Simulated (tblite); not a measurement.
Species: C7H12N2Si.
Bonds: C1–N2, N2–Si3, Si3–C4, C4–C5, C5–C6 (aromatic), C6–C7 (aromatic), C7–C8 (aromatic), C8–C9 (aromatic), C9–N10 (aromatic), C5–N10 (aromatic). Hydrogens: H11, H12, H13 on C1; H14 on N2; H15, H16 on Si3; H17, H18 on C4; H19 on C6; H20 on C7; H21 on C8; H22 on C9.

Computed with GFN2-xTB (tblite), gas phase: L-BFGS steps from a force-field or distance-geometry start until the largest atomic force falls under 0.01 eV/Å.

Step 119: E = -780.5329 eV
```
atom  x, y, z in Å  |  force x, y, z in eV/Å
C1      4.1119    0.4035    0.5820    0.004   0.002   0.004
N2      2.8474   -0.2845    0.5634    0.034   0.008  -0.033
Si3     1.4640    0.1910   -0.3188   -0.027  -0.003   0.070
C4      0.1164   -1.0349    0.2448   -0.012   0.018  -0.011
C5     -1.2297   -0.4579    0.0240   -0.023  -0.022   0.008
C6     -1.8430   -0.4718   -1.2294    0.006   0.042  -0.015
C7     -3.1102    0.0628   -1.3623    0.008  -0.053   0.007
C8     -3.7329    0.6022   -0.2453    0.003  -0.006   0.001
C9     -3.0309    0.5978    0.9480    0.006   0.018   0.004
N10    -1.8198    0.0876    1.0822   -0.036  -0.025   0.008
H11     4.0956    1.1980   -0.1598   -0.013  -0.037  -0.004
H12     4.9357   -0.2767    0.3477   -0.005   0.011  -0.013
H13     4.3061    0.8543    1.5603    0.015  -0.004   0.004
H14     2.8114   -1.0585    1.2061    0.024   0.008   0.028
H15     1.6771    0.0606   -1.7694    0.007   0.020  -0.038
H16     1.0758    1.5751   -0.0237   -0.010   0.019  -0.010
H17     0.2283   -1.2320    1.3087    0.006  -0.031   0.008
H18     0.2148   -1.9727   -0.2992    0.010   0.014  -0.007
H19    -1.3246   -0.8942   -2.0776   -0.011  -0.027   0.022
H20    -3.6153    0.0458   -2.3179    0.005   0.021  -0.015
H21    -4.7313    1.0078   -0.3015    0.016   0.019  -0.003
H22    -3.4571    1.0159    1.8520   -0.004   0.006  -0.014
```

Step 120: E = -780.5338 eV
```
atom  x, y, z in Å  |  force x, y, z in eV/Å
C1      4.1175    0.3938    0.5728    0.005   0.008  -0.001
N2      2.8496   -0.2881    0.5580    0.035   0.032  -0.047
Si3     1.4603    0.2041   -0.3068    0.004  -0.007   0.061
C4      0.1169   -1.0251    0.2543   -0.024  -0.003  -0.004
C5     -1.2305   -0.4538    0.0276   -0.043  -0.021   0.030
C6     -1.8406   -0.4753   -1.2272    0.036   0.069  -0.012
C7     -3.1071    0.0584   -1.3663   -0.021  -0.058   0.011
C8     -3.7359    0.5971   -0.2519    0.000  -0.021   0.001
C9     -3.0396    0.5962    0.9447    0.011   0.030  -0.022
N10    -1.8261    0.0928    1.0823   -0.029  -0.032   0.028
H11     4.1038    1.1883   -0.1688   -0.020  -0.031  -0.010
H12     4.9357   -0.2913    0.3339    0.002   0.012  -0.002
H13     4.3184    0.8449    1.5501    0.014  -0.018  -0.002
H14     2.8150   -1.0639    1.1981    0.014  -0.003   0.036
H15     1.6626    0.0842   -1.7606    0.007   0.032  -0.021
H16     1.0743    1.5843    0.0076   -0.004   0.022  -0.014
H17     0.2270   -1.2204    1.3193   -0.002  -0.036  -0.017
H18     0.2210   -1.9619   -0.2910    0.008   0.016   0.012
H19    -1.3159   -0.8955   -2.0723   -0.016  -0.038   0.012
H20    -3.6086    0.0388   -2.3239    0.006   0.023  -0.010
H21    -4.7361    0.9966   -0.3114    0.008   0.030  -0.010
H22    -3.4719    1.0153    1.8456    0.010  -0.006  -0.019
```

Step 121: E = -780.5350 eV
```
atom  x, y, z in Å  |  force x, y, z in eV/Å
C1      4.1247    0.3806    0.5597    0.009   0.012  -0.002
N2      2.8521   -0.2923    0.5511    0.033   0.032  -0.041
Si3     1.4553    0.2222   -0.2891    0.037  -0.005   0.022
C4      0.1169   -1.0119    0.2664   -0.035  -0.025   0.013
C5     -1.2325   -0.4492    0.0327   -0.037  -0.024   0.044
C6     -1.8371   -0.4796   -1.2242    0.037   0.092  -0.007
C7     -3.1035    0.0514   -1.3715   -0.022  -0.058   0.007
C8     -3.7389    0.5902   -0.2612   -0.034  -0.027  -0.006
C9     -3.0508    0.5941    0.9395    0.027   0.035  -0.025
N10    -1.8347    0.0986    1.0827   -0.025  -0.037   0.060
H11     4.1139    1.1742   -0.1820   -0.029  -0.012  -0.024
H12     4.9345   -0.3114    0.3138    0.018   0.007   0.011
H13     4.3357    0.8316    1.5352    0.011  -0.032  -0.009
H14     2.8182   -1.0697    1.1897    0.003   0.004   0.031
H15     1.6461    0.1185   -1.7478    0.002   0.046   0.016
H16     1.0718    1.5971    0.0504    0.002   0.024  -0.019
H17     0.2253   -1.2046    1.3326   -0.012  -0.043  -0.038
H18     0.2301   -1.9476   -0.2795    0.003   0.013   0.029
H19    -1.3056   -0.8997   -2.0641   -0.010  -0.051  -0.011
H20    -3.5993    0.0302   -2.3320    0.003   0.019  -0.008
H21    -4.7409    0.9837   -0.3252   -0.005   0.041  -0.020
H22    -3.4916    1.0130    1.8368    0.023  -0.011  -0.022
```

Problem. Estimate the geometry and energy of step 122. (The exact step hangs on the optimiser's Hessian estimate; all steps are aligned on step 121, rigid shifts and turns removed.)

Solution. E = -780.5368 eV, largest force 0.100 eV/Å
```
atom  x, y, z in Å  |  force x, y, z in eV/Å
C1      4.1368    0.3603    0.5406    0.018   0.005  -0.009
N2      2.8546   -0.2939    0.5451    0.046   0.027  -0.023
Si3     1.4497    0.2496   -0.2632    0.065   0.009  -0.030
C4      0.1167   -0.9924    0.2814   -0.038  -0.041   0.026
C5     -1.2361   -0.4426    0.0390   -0.035  -0.013   0.052
C6     -1.8333   -0.4846   -1.2210    0.050   0.087   0.002
C7     -3.1006    0.0395   -1.3787   -0.044  -0.026   0.004
C8     -3.7454    0.5795   -0.2742   -0.040  -0.041  -0.005
C9     -3.0669    0.5905    0.9317    0.023   0.032  -0.041
N10    -1.8476    0.1062    1.0832   -0.012  -0.051   0.074
H11     4.1304    1.1530   -0.2015   -0.035   0.009  -0.036
H12     4.9313   -0.3452    0.2824    0.023   0.014   0.029
H13     4.3683    0.8094    1.5129    0.002  -0.049  -0.022
H14     2.8185   -1.0691    1.1864   -0.008   0.008   0.028
H15     1.6301    0.1694   -1.7269   -0.006   0.061   0.058
H16     1.0694    1.6169    0.1100    0.008   0.022  -0.026
H17     0.2231   -1.1824    1.3485   -0.026  -0.057  -0.045
H18     0.2433   -1.9257   -0.2655   -0.003   0.003   0.042
H19    -1.2946   -0.9085   -2.0538   -0.005  -0.049  -0.025
H20    -3.5890    0.0176   -2.3432    0.003   0.005   0.001
H21    -4.7493    0.9660   -0.3439   -0.022   0.049  -0.033
H22    -3.5197    1.0059    1.8246    0.035  -0.006  -0.020
```

The energy changes by -0.0018 eV. The first-order estimate −F·Δx gives -0.0024 eV and the mean of the old and new forces, exact on a quadratic surface, -0.0018 eV. The step makes an angle of 86° with the force vector and moves no atom by more than 0.063 Å.

The cost below is that of the whole relaxation. Time: 2.7 s wall. Hardware: one thread of an Arm Neoverse N1, shared host.
